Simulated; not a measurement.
Am53+, configuration [Kr] 4d6.

Method: non-relativistic Kohn-Sham, TPSS, spin-polarised, spherical densities, point nucleus; open shells are filled with parallel spins first (spin-orbit coupling, left out, can overturn this in heavy ions); meta-GGA in the generalised Kohn-Sham scheme; relativity is left out, which matters for an element this heavy; computed with a radial shooting solver on a logarithmic mesh with Libxc functionals.

Energy parts (hartree):
part                       energy
total                 -25646.6909
kinetic                25644.2189
electron-nucleus      -56173.0613
Hartree                 5227.2518
exchange-correlation    -345.1004

Orbitals (lengths in bohr, moments of r in powers of bohr):
orbital  occ.  eigenvalue (hartree)      <r^2>      <r>  <1/r>
1s down     1             -4048.758  0.0003381  0.01591  94.46
1s up       1             -4048.758  0.0003381  0.01591  94.46
2s up       1             -789.6448   0.005174  0.06648  22.44
2s down     1             -789.3920   0.005174  0.06647  22.44
2p up       3             -767.8753   0.003798  0.05605  22.48
2p down     3             -767.6875   0.003797  0.05604  22.48
3s up       1             -272.4006    0.03018   0.1629  8.999
3s down     1             -272.3106    0.03013   0.1628  9.005
3p up       3             -262.1007    0.02743   0.1542  8.955
3p down     3             -261.9983    0.02739   0.1542  8.959
3d up       5             -243.2283    0.02062   0.1334  8.881
3d down     5             -243.0317    0.02061   0.1334  8.880
4s up       1             -129.3874     0.1141   0.3189  4.525
4s down     1             -128.8717     0.1144   0.3194  4.514
4p up       3             -124.5993     0.1115   0.3143  4.473
4p down     3             -124.0708     0.1118   0.3147  4.463
4d up       5             -116.0629     0.1035   0.3012  4.374
4d down     1             -115.5118     0.1038   0.3016  4.369

The highest occupied level is 4d down at -3143.2 eV. The electron density at the nucleus is 6.2e+05 e/bohr^3. Summed over all electrons, <r^2> = 1.985 bohr^2, which gives a Langevin (diamagnetic) susceptibility term of -1.57 x 10^-6 cm^3/mol.

Timing: the run behind this took 0.14 s (wall time) on one thread (processor not recorded).
